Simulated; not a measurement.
Trend from Ac to Lr: ionisation energy by Delta-SCF between NIST ground configurations, and size. Calculated with a radial shooting solver on a logarithmic mesh with Libxc functionals: Dirac Kohn-Sham, PBE, spin-unpolarised, spherical densities, point nucleus; open shells fill j = l - 1/2 first.

| species | configuration | IE (eV) | NIST (eV) | kind | -e(HOMO) (eV) | outermost | <r> outermost (bohr) |
|---|---|---|---|---|---|---|---|
| Ac | [Rn] 6d1 7s2 | 5.333 | 5.380 | exp. | 2.405 (6d3/2) | 7s1/2 | 4.36 |
| Th | [Rn] 6d2 7s2 | 6.428 | 6.307 | exp. | 3.257 (6d3/2) | 7s1/2 | 4.09 |
| Pa | [Rn] 5f2 6d1 7s2 | 5.629 | 5.9 | semi-emp. | 2.374 (5f5/2) | 7s1/2 | 4.16 |
| U | [Rn] 5f3 6d1 7s2 | 5.659 | 6.194 | exp. | 2.517 (6d3/2) | 7s1/2 | 4.09 |
| Np | [Rn] 5f4 6d1 7s2 | 6.749 | 6.266 | exp. | 2.463 (6d3/2) | 7s1/2 | 4.02 |
| Pu | [Rn] 5f6 7s2 | 6.311 | 6.026 | exp. | 2.069 (5f5/2) | 7s1/2 | 4.14 |
| Am | [Rn] 5f7 7s2 | 6.386 | 5.974 | exp. | 1.619 (5f7/2) | 7s1/2 | 4.09 |
| Cm | [Rn] 5f7 6d1 7s2 | 5.519 | 5.992 | exp. | 2.230 (6d3/2) | 7s1/2 | 3.85 |
| Bk | [Rn] 5f9 7s2 | 6.532 | 6.198 | exp. | 2.603 (5f7/2) | 7s1/2 | 3.99 |
| Cf | [Rn] 5f10 7s2 | 6.606 | 6.282 | exp. | 3.052 (5f7/2) | 7s1/2 | 3.94 |
| Es | [Rn] 5f11 7s2 | 6.680 | 6.368 | exp. | 3.475 (5f7/2) | 7s1/2 | 3.89 |
| Fm | [Rn] 5f12 7s2 | 6.756 | 6.5 | semi-emp. | 3.871 (5f7/2) | 7s1/2 | 3.85 |
| Md | [Rn] 5f13 7s2 | 6.833 | 6.6 | semi-emp. | 4.106 (7s1/2) | 7s1/2 | 3.80 |
| No | [Rn] 5f14 7s2 | 6.913 | 6.626 | exp. | 4.150 (7s1/2) | 7s1/2 | 3.76 |
| Lr | [Rn] 5f14 7s2 7p1 | 4.704 | 4.96 | exp. | 2.382 (7p1/2) | 7p1/2 | 4.49 |

Reference values: NIST Atomic Spectra Database (exp. = measured, semi-emp. = semi-empirical, theory = theoretical value adopted there). Spin polarisation and multiplet splitting are left out, so open shells lie too high by an amount that depends on their filling.

Beside tabulated values, note that spin-unpolarised runs miss the spin-polarisation part of the exchange energy of open shells.

Cost: 30 timed runs behind this took 0.22 to 0.27 s of wall time each (median 0.25 s), on one thread (processor not recorded).
